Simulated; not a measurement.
The gradient vanishes at this geometry of [H3O3Si]+ (point group Cs).

```xyz
7

O     -1.2168    -0.9962    -0.6865
Si    -0.0531    -0.1408    -0.0473
O     -0.2669     1.4186     0.1412
O      1.2094    -1.0164     0.3244
H     -2.0701    -0.6228    -0.9770
H      0.3566     2.0665     0.5175
H      2.0408    -0.7090     0.7277
```
Charge +1, spin multiplicity 1.

**Question.** Minimum or saddle, according to PBE/def2-TZVP, unrestricted?

**Answer.** Minimum. Vibrational wavenumbers (cm⁻¹): 281, 295, 309, 311, 385, 429, 636, 683, 726, 868, 1131, 1152, 3701, 3708, 3727. No other multiplicity that converged ends lower. At this point <S²> = 0.00.
